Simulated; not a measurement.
Results of a calculation; reference values are marked as such.
Problem. Species: Md+. Configuration: [Rn] 5f13 6d1 (not the ground configuration). Level of theory: scalar-relativistic Kohn-Sham, LDA (Slater exchange, Perdew-Wang correlation), spin-unpolarised, spherical densities, finite nucleus; Fermi nuclear charge, rms radius 5.89 fm (estimated from 0.836 A^(1/3) + 0.57 fm) (a radial shooting solver on a logarithmic mesh with Libxc functionals). Some entries of the table are withheld. Estimate them.

orbital,occ.,eigenvalue (hartree),<1/r> (bohr^-1)
1s,2,(1),146.6
2s,2,-1042.080,34.63
2p,6,(2),27.26
3s,2,-270.8052,12.63
3p,6,-214.2901,10.60
3d,10,(3),9.712
4s,2,(4),5.541
4p,6,-54.25663,4.737
4d,10,-38.18506,4.271
4f,14,-22.02287,3.933
5s,2,-16.90668,2.577
5p,6,-10.96569,2.181
5d,10,-5.42893,1.831
6s,2,-2.50403,1.083
6p,6,-1.16511,0.8148
5f,13,-0.43123,1.245
6d,1,-0.21778,0.4153

Solution. 
(1) 1s eigenvalue (hartree): -5369.481
(2) 2p eigenvalue (hartree): -834.1581
(3) 3d eigenvalue (hartree): -172.0820
(4) 4s eigenvalue (hartree): -72.64684

Run time: the calculation behind this took 0.26 s on one thread of Intel Xeon Platinum 8488C. The host was shared, so the time is rough.
